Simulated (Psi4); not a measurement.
F3Ge, charge +1, singlet, at a GFN2-xTB geometry (a state made from the parent by changing its charge), with bond 3-2 at 3.0 times its length; Psi4 with HF/cc-pVDZ.

The Psi4 input:
```
memory 2 GB

molecule {
1 1
  F    -1.06955497   -1.29731150    0.03732072
  Ge    0.00000000    0.00000000   -0.00000000
  F     4.97548932   -0.83370264   -0.06830988
  F    -0.58894146    1.57521237   -0.01455076
}

set basis cc-pvdz
set reference uhf
set stability_analysis follow
set scf_type pk

energy('scf')
print_variables()
```

Problem. What does Psi4 print? Leave out banner, timings and long lists.

Solution. 
```
   => Loading Basis Set <=

    Name: CC-PVDZ
    Role: ORBITAL
    Keyword: BASIS

         ---------------------------------------------------------
                                   SCF
               by Justin Turney, Rob Parrish, Andy Simmonett
                          and Daniel G. A. Smith
                              UHF Reference
         ---------------------------------------------------------

  ==> Geometry <==

    Molecular point group: cs
    Full point group: Cs

    Geometry (in Angstrom), charge = 1, multiplicity = 1:

       Center              X                  Y                   Z               Mass
    ------------   -----------------  -----------------  -----------------  -----------------
         F           -1.551422272663    -1.216797256527     0.000000000000    18.998403162730
         GE          -0.481401149154     0.080666651745     0.000000000000    73.921177761000
         F            4.494540660404    -0.753133931717     0.000000000000    18.998403162730
         F           -1.070027285498     1.656064077837     0.000000000000    18.998403162730

  Running in cs symmetry.

  Rotational constants: A =      0.20915  B =      0.03517  C =      0.03011 [cm^-1]
  Rotational constants: A =   6270.10037  B =   1054.44515  C =    902.64671 [MHz]
  Nuclear repulsion =  240.300417150725650

  Charge       = 1
  Multiplicity = 1
  Electrons    = 58
  Nalpha       = 29
  Nbeta        = 29

  ==> Algorithm <==

  SCF Algorithm Type is PK.
  DIIS enabled.
  MOM disabled.
  Fractional occupation disabled.
  Guess Type is SAD.
  Energy threshold   = 1.00e-06
  Density threshold  = 1.00e-06
  Integral threshold = 1.00e-12

  ==> Primary Basis <==

  Basis Set: CC-PVDZ
    Blend: CC-PVDZ
    Number of shells: 29
    Number of basis functions: 69
    Number of Cartesian functions: 74
    Spherical Harmonics?: true
    Max angular momentum: 2

  ==> Integral Setup <==

  Using in-core PK algorithm.
   Calculation information:
      Number of atoms:                   4
      Number of AO shells:              29
      Number of primitives:            156
      Number of atomic orbitals:        74
      Number of basis functions:        69

      Integral cutoff                 1.00e-12
      Number of threads:                 1

  Performing in-core PK
  Using 5834640 doubles for integral storage.
  We computed 56914 shell quartets total.
  Whereas there are 94830 unique shell quartets.

  ==> DiskJK: Disk-Based J/K Matrices <==

[...]
   @UHF iter  89: -2372.99995463715186   -4.80537e-03   1.64093e-03 ADIIS/DIIS
   @UHF iter  90: -2372.99207718220077    7.87745e-03   2.49114e-03 ADIIS/DIIS
   @UHF iter  91: -2373.00288565626988   -1.08085e-02   1.16318e-03 ADIIS/DIIS
   @UHF iter  92: -2373.00415469361496   -1.26904e-03   6.87882e-04 ADIIS/DIIS
   @UHF iter  93: -2373.00502007003661   -8.65376e-04   3.65782e-04 ADIIS/DIIS
   @UHF iter  94: -2372.98216760707737    2.28525e-02   3.20180e-03 ADIIS/DIIS
   @UHF iter  95: -2372.99806090137781   -1.58933e-02   1.90109e-03 ADIIS/DIIS
   @UHF iter  96: -2372.99835143306382   -2.90532e-04   1.86924e-03 ADIIS/DIIS
   @UHF iter  97: -2373.00495585942599   -6.60443e-03   4.91259e-04 ADIIS/DIIS
   @UHF iter  98: -2373.00481316290052    1.42697e-04   5.78444e-04 ADIIS/DIIS
   @UHF iter  99: -2373.00065167407774    4.16149e-03   1.55208e-03 ADIIS/DIIS
   @UHF iter 100: -2373.00332902905120   -2.67735e-03   1.05825e-03 ADIIS/DIIS

PsiException: Could not converge SCF iterations in 100 iterations.

  Failed to converge.

Traceback (most recent call last):
  File "psi4", line 375, in <module>
  File "<string>", line 27, in <module>
  File "site-packages/psi4/driver/driver.py", line 533, in energy
  File "site-packages/psi4/driver/procrouting/proc.py", line 2760, in run_scf
  File "site-packages/psi4/driver/procrouting/proc.py", line 2047, in scf_helper
  File "site-packages/psi4/driver/procrouting/scf_proc/scf_iterator.py", line 93, in scf_compute_energy
  File "site-packages/psi4/driver/procrouting/scf_proc/scf_iterator.py", line 86, in scf_compute_energy
  File "site-packages/psi4/driver/procrouting/scf_proc/scf_iterator.py", line 609, in scf_iterate

psi4.driver.p4util.exceptions.SCFConvergenceError: Could not converge SCF iterations in 100 iterations.

Printing out the relevant lines from the Psithon --> Python processed input file:
    core.IO.set_default_namespace("")
    core.set_global_option("BASIS", "cc-pvdz")
    core.set_global_option("REFERENCE", "uhf")
    core.set_global_option("STABILITY_ANALYSIS", "follow")
    core.set_global_option("SCF_TYPE", "pk")
--> energy('scf')
    print_variables()

!-------------------------------------------------------!
!                                                       !
!  Could not converge SCF iterations in 100 iterations. !
!                                                       !
!-------------------------------------------------------!
```

Convergence was not reached.
